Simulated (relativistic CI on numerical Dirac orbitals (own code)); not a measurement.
One change at a time: Pa⁶⁷⁺

Base calculation: Dirac-Coulomb-Breit CI, orbitals from a KLI potential per configuration, QED by a radiative potential, unscaled Slater integrals.

Configurations in the expansion (outside the closed core [Ne]): 3s2.3p6.3d6, 3s2.3p5.3d7, 3s2.3p4.3d8, 3s.3p6.3d7, 3p6.3d8, 3s.3p5.3d8, 3s2.3p6.3d5.4s, 3s2.3p6.3d5.4p, 3s2.3p4.3d7.4s, 3s2.3p6.3d5.4d, 3s2.3p5.3d6.4s, 3s2.3p6.3d5.4f, 3s2.3p6.3d4.4s2, 3s.3p6.3d6.4s, 3p6.3d7.4s, 3s2.3p6.3d5.5s. Levels of other configurations are missing.

The lowest level and the first level of each name with at least 55 % of one term (blank where a level has no safe partner in the second run):

```tsv
Level	Base (eV)	Shift (eV)
3s2.3p6.3d6 3F_4	0.000	0.000
3s2.3p6.3d6 3P_0	37.773	+2.037
3s2.3p6.3d6 3H_6	188.129	-1.328
3s2.3p6.3d6 3G_5	188.725	-0.959
3s2.3p6.3d6 3P_1	222.070	+0.838
3s2.3p6.3d6 3F_3	222.676	+0.617
3s2.3p6.3d6 5D_2	363.581	-0.437
3s2.3p6.3d6 5D_0	366.947	-0.245
3s2.3p6.3d6 3H_5	375.417	-1.168
3s2.3p6.3d6 1I_6	378.756	-1.494
3s2.3p6.3d6 1S_0	461.913	+2.378
3s2.3p5.3d7 5G°_6	606.217	
3s2.3p5.3d7 3P°_0	621.304	
3s2.3p5.3d7 3F°_4	642.028	
3s2.3p5.3d7 5G°_5	793.599	
3s2.3p5.3d7 3I°_7	817.834
```

At this charge energies of transitions that change n are usually good to better than 1 %, and those within a shell (Δn = 0) to a few per cent.

(1) One thing was changed in a second run, which moved the levels as shown. Which?
A. Breit term removed
B. only the first configuration
C. QED terms removed
D. valence Slater integrals scaled by 0.9
E. one mean potential for all configurations

Results:

(1) B. Only the first configuration. With fewer configurations the levels that remain lose their mixing partners.

LS names give the leading component of a level, which can be under half, so a name can repeat, a term be missing and a line seem to break the LS rules.

Run times: of two timed runs behind this, the shorter took 0.04 s of wall time and the longer 1.1 s, on one thread (processor not recorded).
